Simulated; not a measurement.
C2H10AlP, SMILES `[CH3][AlH-]([CH3])[PH3+]` at its PBE0-D4/def2-TZVP geometry, where that method's forces vanish. Total charge 0; spin multiplicity 1.

```xyz
14

C     0.1682    1.6172    1.1874
Al   -0.7571    0.2902    0.0573
C    -1.0697   -1.5284    0.7566
P     1.0961   -0.2085   -1.6287
H     0.5043    2.4946    0.6265
H    -0.5149    1.9842    1.9621
H     1.0355    1.1984    1.7078
H    -1.7511    0.8373   -1.0820
H    -1.8914   -1.5100    1.4819
H    -1.3571   -2.2411   -0.0225
H    -0.1990   -1.9357    1.2802
H     0.8109   -1.1058   -2.6785
H     2.3396   -0.7520   -1.2395
H     1.5855    0.8596   -2.4086
```

Problem. What forces (eV/Å) does PBE-D4/def2-TZVPP give on these atoms? (An estimate is asked.)

Solution. The calculation gave: 
```
C1  -0.016 -0.048 -0.060
Al2 -0.004  0.008 -0.047
C3   0.026  0.059 -0.045
P4  -0.290  0.077  0.270
H5   0.065  0.165 -0.096
H6  -0.129  0.068  0.143
H7   0.159 -0.072  0.098
H8  -0.052  0.031 -0.075
H9  -0.154  0.006  0.134
H10 -0.054 -0.138 -0.137
H11  0.157 -0.079  0.097
H12 -0.011 -0.133 -0.174
H13  0.206 -0.085  0.028
H14  0.098  0.142 -0.136
```

Wall-clock times of runs on this molecule (14 atoms): PBE-D4/def2-TZVPP single point, 2.9 s; PBE0-D4/def2-TZVPP single point, 3.4 s; PBE0-D4/def2-TZVP relaxation, 77 s; PBE0-D4/def2-TZVP vibrational analysis, 3 min. They ran on 4 threads of Arm Neoverse V1. The hosts were shared, and the program was a development build.
